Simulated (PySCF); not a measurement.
Members of one series of related molecules.

All values: CAM-B3LYP/def2-SVPD (PySCF) at GFN2-xTB geometries, gas phase, one conformer each. Core orbitals are frozen in the response; Δα² is half the sum of the squared differences of the principal polarisabilities.

Task: Rank by polarisability anisotropy Δα, lowest first.
A. `[N:1]#[C:2][SiH2:3][SiH2:4][CH2:5][SiH2:6][SiH3:7]` with C2–Si3–Si4–C5 25°, Si3–Si4–C5–Si6 62°, Si4–C5–Si6–Si7 176°
B. `[N:1]#[C:2][SiH2:3][S:4][SiH2:5][SiH2:6][SiH3:7]` with C2–Si3–S4–Si5 39°, Si3–S4–Si5–Si6 59°, S4–Si5–Si6–Si7 40°
C. `[N:1]#[C:2][SiH2:3][SiH2:4][CH2:5][SiH3:6]` with C2–Si3–Si4–C5 -30°, Si3–Si4–C5–Si6 -60°
D. `[N:1]#[C:2][SiH2:3][SiH2:4][SiH2:5][SiH2:6][PH2:7]` with C2–Si3–Si4–Si5 -1°, Si3–Si4–Si5–Si6 53°, Si4–Si5–Si6–P7 10°, Si5–Si6–P7–H 88° and 180°

Result: C (2.85 Å³), B (3.09 Å³), D (4.65 Å³), A (6.42 Å³).

Task: Rank by HOMO energy, highest first.
A. `N#C[SiH2][SiH2]C[SiH2][SiH3]`
B. `N#C[SiH2][SiH2]C[SiH3]`
C. `[SiH2](C#N)[SiH2][SiH2][SiH2]P`

Result: C (-8.74 eV), A (-9.61 eV), B (-10.16 eV).

All values together:

```
                      SMILES    formula  μ (D)  HOMO (eV)  LUMO (eV)  α (Å³)  Δα (Å³)  electrons  α per electron (Å³)
N#C[SiH2][SiH2]C[SiH2][SiH3]  C2H11NSi4   3.58      -9.61       0.08   20.50     6.42         86                0.238
N#C[SiH2]S[SiH2][SiH2][SiH3]   CH9NSSi4   2.84      -8.82      -0.25   21.45     3.09         94                0.228
      N#C[SiH2][SiH2]C[SiH3]   C2H9NSi3   3.66     -10.16       0.15   15.91     2.85         70                0.227
N#C[SiH2][SiH2][SiH2][SiH2]P  CH10NPSi4   3.05      -8.74      -0.05   22.63     4.65         94                0.241
```

Conformers: `[N:1]#[C:2][SiH2:3][SiH2:4][CH2:5][SiH2:6][SiH3:7]` with C2–Si3–Si4–C5 25°, Si3–Si4–C5–Si6 62°, Si4–C5–Si6–Si7 176°; `[N:1]#[C:2][SiH2:3][S:4][SiH2:5][SiH2:6][SiH3:7]` with C2–Si3–S4–Si5 39°, Si3–S4–Si5–Si6 59°, S4–Si5–Si6–Si7 40°; `[N:1]#[C:2][SiH2:3][SiH2:4][CH2:5][SiH3:6]` with C2–Si3–Si4–C5 -30°, Si3–Si4–C5–Si6 -60°; `[N:1]#[C:2][SiH2:3][SiH2:4][SiH2:5][SiH2:6][PH2:7]` with C2–Si3–Si4–Si5 -1°, Si3–Si4–Si5–Si6 53°, Si4–Si5–Si6–P7 10°, Si5–Si6–P7–H 88° and 180°.

Timing: 4 timed runs behind this (TDDFT CAM-B3LYP/def2-SVPD; inputs of 15 to 18 atoms) needed 50 s to 2.7 min of wall time each, on one thread of Arm Neoverse N1 or Arm Neoverse V2. The hosts were shared with other jobs.
